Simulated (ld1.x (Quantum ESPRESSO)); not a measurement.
# No (Z = 102): variants of one TM potential

Base potential:

```json
{
 "Element": "No (Z = 102)",
 "Generator": "ld1.x (Quantum ESPRESSO) 7.5",
 "Type": "norm-conserving Troullier–Martins (Kleinman–Bylander form)",
 "Functional": "LDA (PZ)",
 "Relativity": "scalar-relativistic",
 "Frozen core": "[Rn]",
 "Valence charge": "16",
 "Reference configuration": "5f14 6d0 7s1 7p1",
 "Partial waves": "7p (bound): rc 4.00 bohr; 6d (bound, empty): rc 2.45 bohr; 5f (bound): rc 1.10 bohr; 7s (bound): rc 2.30 bohr",
 "Local potential": "the s channel",
 "Core correction": "Bessel-smoothed model core, default radius (core density twice the valence density)"
}
```

All-electron outer shells of the reference configuration (LDA (PZ), scalar-relativistic, ld1.x):

```csv
shell,level (eV),outermost node (bohr),outermost maximum (bohr)
6s,-66.44,0.64,1.09
6p,-27.96,0.73,1.35
5f,-8.03,0.36,0.79
7s,-5.65,1.44,2.97
6d,-1.77,0.88,2.28
7p,-1.73,1.93,4.71
```

Cutoffs, loose and tight: the cutoffs (Ry, on a coarse ladder) from which the occupation-weighted sum of valence levels, in a spherical-Bessel basis at the reference potential, stays within 10 and 1 mRy of its value at 400 Ry. They do not see the model core or the augmentation charge, which bear on the density cutoff. Test errors are all-electron minus pseudo excitation energies from the reference, over the configurations 5f14 6d0 7s2 7p0; 5f14 6d0 7s1 7p0; 5f14 6d0 7s0 7p0; 5f14 6d0 7s0 7p2; 5f14 6d0 7s0 7p1; 5f14 6d1 7s0 7p0; 5f12 6d0 7s0 7p0 (two spin-polarised tests are not counted in the largest error). A dash means not determined; rows that change the core or the reference have their own tests. The largest error is taken over the tests solved by every variant that gives reliable tests at all: 5f12 6d0 7s0 7p0; 5f14 6d0 7s0 7p0; 5f14 6d0 7s0 7p2; 5f14 6d0 7s2 7p0.

A true bound ghost makes a file unfit for plane-wave use even where its test errors are small: the radial tests pick states by their node count and pass the ghost by. Where a test does run into it, the solver fails or the error is huge.

The default core radius of the base comes out at 0.74 bohr.

```csv
change,outcome,"cutoff, loose","cutoff, tight",bound ghosts,largest test error (meV)
base,generated,200 Ry,300 Ry,none,-6243
wave 7s (bound): rc 2.30 bohr becomes 7s (bound): rc 3.46 bohr,generated,200 Ry,300 Ry,none,-6060
wave 5f (bound): rc 1.10 bohr becomes 5f (bound): rc 1.24 bohr,generated,180 Ry,300 Ry,none,-6204
reference 5f14 6d0 7s2 7p0,generated,200 Ry,300 Ry,none,-1758
local potential all-electron potential smoothed inside 2.05 bohr (lloc = -1),generated,200 Ry,300 Ry,"s, p",-3975
core correction Bessel-smoothed model core inside 0.58 bohr,generated,200 Ry,300 Ry,none,-6242
wave 6d (bound): rc 2.45 bohr becomes 6d (bound): rc 3.28 bohr,generated,200 Ry,300 Ry,none,-6243
```

Q: What comes out with this change to the base: core [Xe] 4f14 5d10, valence charge 24; reference 5f14 6s2 6p6 6d0 7s2 7p0; waves now 6s (bound): rc 1.15 bohr; 6p (bound): rc 1.85 bohr; 5f (bound): rc 0.80 bohr; 6d (bound): rc 4.15 bohr; local potential the d channel; core correction none?

A: outcome: failed: run_pseudo: Errors in PS-KS equation. Cause: the pseudo-atom solver did not find the valence states with the expected number of nodes, which is the usual sign of a ghost state.

Time and hardware: 8 timed runs behind this (1 unconverged or failed) lasted 0.86 to 4.8 s of wall time each (median 3.4 s), on one thread (processor not recorded).
